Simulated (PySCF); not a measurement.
Isomers of C6H12O, one GFN2-xTB conformer each. Single-point energies are computed at PBE0/pcSseg-1 (PySCF, gas phase, no added dispersion term), electronic only.

```tsv
SMILES	GFN2-xTB relative energy (kJ/mol)
C[C@H]1CCCOC1	0.0
C/C=C(\C)COC	121.8
COC1CCCC1	20.9
C=COCCCC	114.3
```

Conformers: `[CH3:1][C@H:2]1[CH2:3][CH2:4][CH2:5][O:6][CH2:7]1` with C1–C2–C3–C4 177°, C2–C3–C4–C5 -54°, C3–C4–C5–O6 57°, C4–C5–O6–C7 -60°; `[CH3:1]/[CH:2]=[C:3](\[CH3:4])[CH2:5][O:6][CH3:7]` with C2–C3–C5–O6 118°, C3–C5–O6–C7 -68°; `[CH3:1][O:2][CH:3]1[CH2:4][CH2:5][CH2:6][CH2:7]1` with C1–O2–C3–C4 73°, O2–C3–C4–C5 135°, C3–C4–C5–C6 -36°, C4–C5–C6–C7 42°, C5–C6–C7–C3 -32°; `[CH2:1]=[CH:2][O:3][CH2:4][CH2:5][CH2:6][CH3:7]` with C1–C2–O3–C4 0°, C2–O3–C4–C5 180°, O3–C4–C5–C6 180°, C4–C5–C6–C7 180°.

**Question.** What does PBE0/pcSseg-1 give for the same structures?

**Answer.** 
| SMILES | PBE0/pcSseg-1 E (Eh) | PBE0/pcSseg-1 (kJ/mol) | GFN2-xTB (kJ/mol) | point group |
| --- | --- | --- | --- | --- |
| C[C@H]1CCCOC1 | -310.67873 | 0.0 | 0.0 | C1 |
| COC1CCCC1 | -310.66654 | 32.0 | 20.9 | C1 |
| C=COCCCC | -310.64738 | 82.3 | 114.3 | Cs |
| C/C=C(\C)COC | -310.64233 | 95.6 | 121.8 | C1 |

Both levels put the same isomer lowest; measured from each level's own lowest isomer, the values differ by up to 32.0 kJ/mol (C=COCCCC: 114.3 against 82.3). As drawn, the highest has a C=C bond outside aromatic rings, which the lowest lacks.

**Question.** Which frontier levels, dipoles and rotational constants go with these structures?

**Answer.** 
| SMILES | HOMO (eV, PBE0/pcSseg-1) | LUMO (eV) | dipole (D) | A, B, C (MHz) |
| --- | --- | --- | --- | --- |
| C[C@H]1CCCOC1 | -7.09 | 1.54 | 1.45 | 4440, 2305, 1670 |
| COC1CCCC1 | -7.11 | 1.40 | 1.19 | 5507, 1837, 1535 |
| C=COCCCC | -6.68 | 1.09 | 1.10 | 10715, 927.1, 871.8 |
| C/C=C(\C)COC | -6.98 | 0.56 | 1.47 | 4351, 1545, 1377 |

Timing: 4 timed runs behind this (PBE0/pcSseg-1 NMR shielding; inputs of 19 atoms) needed 27 to 40 s of wall time each, on one thread (processor not recorded).
